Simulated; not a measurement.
Values are calculated unless marked as measured or tabulated.
Minus the highest occupied eigenvalue as an estimate of the ionisation energy, Fe to Fe19+. The LB94 potential has the -1/r tail that LDA and GGA lack but no energy functional. Level of theory: Dirac Kohn-Sham, LB94 model potential, spin-unpolarised, spherical densities, finite nucleus; open shells fill j = l - 1/2 first; Fermi nuclear charge, rms radius 3.7377 fm (a radial shooting solver on a logarithmic mesh with Libxc functionals).

species  configuration   HOMO  -e(HOMO) (eV)  <r> (bohr)  IE, NIST (eV)       kind
Fe        [Ar] 3d6 4s2  4s1/2          9.215        2.82          7.902       exp.
Fe+       [Ar] 3d6 4s1  4s1/2         17.498        2.56         16.199       exp.
Fe2+          [Ar] 3d6  3d5/2         34.353        1.06          30.65       exp.
Fe3+          [Ar] 3d5  3d5/2         52.917       0.980          54.91       exp.
Fe4+          [Ar] 3d4  3d3/2         74.090       0.914           75.0  semi-emp.
Fe5+          [Ar] 3d3  3d3/2         97.253       0.861          98.99       exp.
Fe6+          [Ar] 3d2  3d3/2         122.42       0.817         124.97       exp.
Fe7+          [Ar] 3d1  3d3/2         149.48       0.779         151.06       exp.
Fe8+              [Ar]  3p3/2         231.64       0.765          233.6  semi-emp.
Fe9+      [Ne] 3s2 3p5  3p3/2         261.04       0.748          262.1  semi-emp.
Fe10+     [Ne] 3s2 3p4  3p3/2         291.41       0.732          290.9  semi-emp.
Fe11+     [Ne] 3s2 3p3  3p3/2         322.73       0.716            331  semi-emp.
Fe12+     [Ne] 3s2 3p2  3p1/2         357.47       0.696            361  semi-emp.
Fe13+     [Ne] 3s2 3p1  3p1/2         390.86       0.681            392  semi-emp.
Fe14+         [Ne] 3s2  3s1/2         458.00       0.679          456.2       exp.
Fe15+         [Ne] 3s1  3s1/2         492.50       0.667         489.31  semi-emp.
Fe16+             [Ne]  2p3/2         1247.8       0.232           1263  semi-emp.
Fe17+     [He] 2s2 2p5  2p3/2         1346.2       0.227           1358  semi-emp.
Fe18+     [He] 2s2 2p4  2p3/2         1447.3       0.223           1460  semi-emp.
Fe19+     [He] 2s2 2p3  2p3/2         1550.9       0.219         1575.6       exp.

Reference values: NIST Atomic Spectra Database (exp. = measured, semi-emp. = semi-empirical, theory = theoretical value adopted there). Spin polarisation and multiplet splitting are left out.

Beside tabulated values, note that spin-unpolarised runs miss the spin-polarisation part of the exchange energy of open shells.

Run times: 20 timed runs behind this took 0.06 to 5.2 s of wall time each (median 0.08 s), on one thread (processor not recorded).
